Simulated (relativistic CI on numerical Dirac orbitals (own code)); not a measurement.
## Fm⁴²⁺: computed level list

These numbers are calculated, not measured: Dirac-Coulomb-Breit CI, KLI orbitals optimised for each configuration, model QED, unscaled Slater integrals (own radial code, finite nucleus).

Configuration list (outside the closed core [Ar] 3d10): 4s2 4p6 4d10 4f12, 4s2 4p6 4d9 4f13, 4s2 4p6 4d10 4f11 5s, 4s2 4p6 4d8 4f14, 4s2 4p6 4d10 4f10 5s2, 4s2 4p6 4d10 4f11 5p, 4s2 4p5 4d10 4f13, 4s2 4p6 4d10 4f10 5s 5p, 4s2 4p6 4d10 4f11 5d, 4s2 4p6 4d9 4f12 5s, 4s2 4p6 4d10 4f10 5p2, 4s2 4p6 4d10 4f10 5s 5d, 4s2 4p6 4d9 4f11 5s2, 4s2 4p4 4d10 4f14, 4s 4p6 4d10 4f13, 4s2 4p6 4d8 4f13 5s, 4s2 4p6 4d10 4f11 5f, 4s2 4p6 4d9 4f12 5p, 4s2 4p6 4d10 4f11 6s, 4s2 4p5 4d9 4f14, 4s2 4p6 4d10 4f11 5g, 4s2 4p6 4d10 4f11 6p, 4s2 4p6 4d8 4f13 5d, 4s2 4p6 4d10 4f11 6d, 4s2 4p5 4d10 4f12 5s, 4p6 4d10 4f14, 4s 4p6 4d9 4f14, 4s2 4p6 4d10 4f11 7s, 4s2 4p4 4d10 4f13 5s, 4s 4p6 4d10 4f12 5s, 4s 4p5 4d10 4f14, 4s 4p5 4d10 4f13 5s, 4p6 4d10 4f13 5s, 4s 4p6 4d10 4f12 6s. Levels of other configurations are missing.

The lowest level is 4s2 4p6 4d10 4f12 3H_6, with 94 % of that term; Hund's rules for 4s2 4p6 4d10 4f12 give 3H with J = 6, in agreement.

| No. | Configuration | Term | J | E (cm⁻¹) | % | Lifetime (s) |
| --- | --- | --- | --- | --- | --- | --- |
| 1 | 4s2 4p6 4d10 4f12 | 3H | 6 | 0 | 94 |  |
| 2 | 4s2 4p6 4d10 4f12 | 3F | 4 | 14070 | 60 | 1.49e+04 |
| 3 | 4s2 4p6 4d10 4f12 | 1D | 2 | 67369 | 53 | 7.39e+00 |
| 4 | 4s2 4p6 4d10 4f12 | 3H | 5 | 152079 | 100 | 1.11e-05 |
| 5 | 4s2 4p6 4d10 4f12 | 3P | 0 | 153375 | 62 | 2.15e-01 |
| 6 | 4s2 4p6 4d10 4f12 | 1G | 4 | 169613 | 37 | 2.63e-05 |
| 7 | 4s2 4p6 4d10 4f12 | 3F | 3 | 174457 | 100 | 1.41e-05 |
| 8 | 4s2 4p6 4d10 4f12 | 3P | 2 | 222319 | 58 | 1.92e-05 |
| 9 | 4s2 4p6 4d10 4f12 | 1I | 6 | 236398 | 94 | 4.24e-05 |
| 10 | 4s2 4p6 4d10 4f12 | 3P | 1 | 255198 | 100 | 2.00e-05 |
| 11 | 4s2 4p6 4d10 4f12 | 3H | 4 | 319182 | 69 | 7.70e-06 |
| 12 | 4s2 4p6 4d10 4f12 | 1D | 2 | 366797 | 45 | 7.20e-06 |
| 13 | 4s2 4p6 4d10 4f12 | 1S | 0 | 480903 | 62 | 4.25e-06 |
| 14 | 4f11(4I°) 5s | 5I° | 8 | 2385339 | 81 |  |
| 15 | 4f11(4I°) 5s | 3I° | 7 | 2404844 | 56 | 2.18e-07 |
| 16 | 4f11(2G°) 5s | 3G° | 5 | 2429249 | 45 | 1.88e-07 |
| 17 | 4f11(4F°) 5s | 3F° | 4 | 2439978 | 24 | 7.87e-08 |
| 18 | 4f11(2H°) 5s | 3H° | 6 | 2444420 | 50 | 1.14e-07 |
| 19 | 4f11(2H°) 5s | 1H° | 5 | 2456455 | 27 | 6.25e-08 |
| 20 | 4f11(2P°) 5s | 3P° | 2 | 2456841 | 39 | 3.94e-08 |
| 21 | 4f11(2D°) 5s | 3D° | 1 | 2462333 | 40 | 1.72e-08 |
| 22 | 4f11(2D°) 5s | 3D° | 3 | 2504624 | 61 | 8.52e-08 |
| 23 | 4f11(2D°) 5s | 3D° | 2 | 2511439 | 34 | 1.77e-07 |
| 24 | 4f11(2F°) 5s | 3F° | 4 | 2529519 | 47 | 2.35e-07 |
| 25 | 4f11(2F°) 5s | 3F° | 3 | 2538447 | 27 | 5.15e-08 |
| 26 | 4f11(4I°) 5s | 5I° | 7 | 2539316 | 71 | 1.95e-06 |
| 27 | 4f11(4I°) 5s | 5I° | 6 | 2546556 | 52 | 1.30e-06 |
| 28 | 4f11(4F°) 5s | 5F° | 5 | 2578082 | 37 | 4.43e-07 |
| 29 | 4f11(2H°) 5s | 3H° | 4 | 2578887 | 32 | 2.18e-07 |
| 30 | 4f11(4G°) 5s | 5G° | 6 | 2586968 | 40 | 1.21e-06 |
| 31 | 4f11(4F°) 5s | 5F° | 4 | 2594610 | 31 | 2.02e-07 |
| 32 | 4f11(4S°) 5s | 5S° | 2 | 2595698 | 49 | 1.03e-07 |
| 33 | 4f11(2G°) 5s | 3G° | 3 | 2596328 | 34 | 7.20e-08 |
| 34 | 4f11(4G°) 5s | 5G° | 5 | 2596377 | 28 | 2.06e-07 |
| 35 | 4f11(2K°) 5s | 3K° | 8 | 2599506 | 62 |  |
| 36 | 4f11(4S°) 5s | 3S° | 1 | 2605864 | 44 | 2.83e-08 |
| 37 | 4f11(2K°) 5s | 3K° | 7 | 2607150 | 34 | 1.18e-07 |
| 38 | 4f11(4G°) 5s | 5G° | 5 | 2615087 | 41 | 3.83e-07 |
| 39 | 4f11(4G°) 5s | 3G° | 4 | 2624404 | 34 | 1.10e-07 |
| 40 | 4f11(2D°) 5s | 3D° | 3 | 2624531 | 50 | 1.10e-07 |
| 41 | 4f11(2D°) 5s | 1D° | 2 | 2631238 | 36 | 3.17e-08 |
| 42 | 4f11(2P°) 5s | 3P° | 0 | 2631272 | 78 | 3.99e-08 |
| 43 | 4f11(2P°) 5s | 3P° | 1 | 2637644 | 48 | 4.33e-08 |
| 44 | 4f11(2I°) 5s | 3I° | 7 | 2643097 | 67 | 8.59e-08 |
| 45 | 4f11(2I°) 5s | 3I° | 6 | 2643222 | 52 | 6.06e-08 |
| 46 | 4f11(2I°) 5s | 3I° | 5 | 2653018 | 48 | 5.34e-08 |
| 47 | 4f11(2I°) 5s | 1I° | 6 | 2653083 | 44 | 4.12e-08 |
| 48 | 4f11(4D°) 5s | 5D° | 4 | 2655063 | 62 | 9.83e-07 |
| 49 | 4f11(4D°) 5s | 5D° | 2 | 2655124 | 33 | 2.92e-07 |
| 50 | 4f11(2L°) 5s | 3L° | 9 | 2656291 | 100 |  |
| 51 | 4f11(2D°) 5s | 3D° | 1 | 2658271 | 59 | 5.31e-08 |
| 52 | 4f11(4D°) 5s | 3D° | 2 | 2661951 | 33 | 1.34e-07 |
| 53 | 4f11(2L°) 5s | 1L° | 8 | 2663917 | 51 |  |
| 54 | 4f11(4G°) 5s | 3G° | 3 | 2664725 | 20 | 2.88e-07 |
| 55 | 4f11(4D°) 5s | 3D° | 3 | 2671706 | 55 | 1.07e-07 |
| 56 | 4f11(2H°) 5s | 3H° | 4 | 2698278 | 61 | 1.65e-07 |
| 57 | 4f11(2H°) 5s | 3H° | 5 | 2700814 | 32 | 1.43e-07 |
| 58 | 4f11(4I°) 5s | 5I° | 5 | 2713728 | 48 | 1.40e-07 |
| 59 | 4f11(4I°) 5s | 3I° | 6 | 2713908 | 34 | 1.02e-06 |
| 60 | 4f11(2G°) 5s | 3G° | 4 | 2734817 | 32 | 2.07e-07 |
| 61 | 4f11(2G°) 5s | 3G° | 3 | 2737400 | 76 | 5.23e-07 |
| 62 | 4f11(4I°) 5s | 3I° | 5 | 2740596 | 38 | 7.81e-07 |
| 63 | 4f11(2G°) 5s | 3G° | 4 | 2742826 | 38 | 3.28e-07 |
| 64 | 4f11(4F°) 5s | 5F° | 2 | 2764562 | 36 | 9.44e-08 |
| 65 | 4f11(2D°) 5s | 3D° | 3 | 2765940 | 29 | 1.50e-07 |
| 66 | 4f11(4F°) 5s | 5F° | 1 | 2772896 | 33 | 5.16e-08 |
| 67 | 4f11(4F°) 5s | 3F° | 2 | 2774785 | 33 | 1.26e-07 |
| 68 | 4f11(2K°) 5s | 3K° | 6 | 2778580 | 56 | 1.18e-07 |
| 69 | 4f11(2K°) 5s | 3K° | 7 | 2779113 | 35 | 1.30e-06 |
| 70 | 4f11(2G°) 5s | 3G° | 3 | 2780071 | 57 | 6.27e-08 |

Energies count from the lowest computed level; ° marks odd parity; lifetimes are radiative, by E1, M1, E2, M2 decay to levels of this space only; some are left blank where a channel outside the calculation adds to the decay or the decay crosses a small, uncertain gap. Percentages are summed over parent terms; the parents shown are those of the largest component, closed shells are left out there.

The mean weight of the leading LS term, summed over parents, in these 70 levels is 50 %, and that of the leading jj configuration (from the same eigenvectors) 95 %, so jj coupling describes them better and the LS labels are nominal.

At this charge energies of transitions that change n are usually good to better than 1 %, and those within a shell (Δn = 0) to a few per cent.

LS names give the leading component of a level, which can be under half, so a name can repeat, a term be missing and a line seem to break the LS rules.

The calculation behind this took 13 s of wall time on one thread (processor not recorded).
